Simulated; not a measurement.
The neon ion Ne+, 9 electrons, occupied as [He] 2s2 2p5 (the NIST ground configuration).

All-electron calculation, scalar-relativistic Kohn-Sham, PBE, spin-polarised, spherical densities, point nucleus; open shells are filled with parallel spins first. Program: a radial shooting solver on a logarithmic mesh with Libxc functionals.

Energy parts (hartree):
| part | energy |
|---|---|
| total | -128.20611 |
| kinetic | 128.20721 |
| electron-nucleus | -303.42474 |
| Hartree | 58.85387 |
| exchange-correlation | -11.84244 |

Orbitals (lengths in bohr, moments of r in powers of bohr; r(90%) holds 90 % of the orbital's charge):
orbital  occ.  eigenvalue (hartree)  <1/r>  r(90%)
1s up       1             -31.37426  9.625   0.283
1s down     1             -31.34191  9.632   0.282
2s up       1              -2.07876  1.699    1.37
2s down     1              -2.00512  1.683    1.39
2p up       3              -1.22026  1.549    1.50
2p down     2              -1.14583  1.527    1.54

The highest occupied level is 2p down at -31.180 eV. For comparison, the ionisation energy in NIST's Atomic Spectra Database is 40.963 eV (measured). In exact Kohn-Sham theory the highest level is minus the ionisation energy, but local and semilocal functionals leave it too shallow, through self-interaction and a potential that decays too fast; potentials with the right tail come closer. The density falls to 0.001 e/bohr^3 at r = 2.63 bohr.

The calculation behind this took 0.12 s of wall time on one thread (processor not recorded).
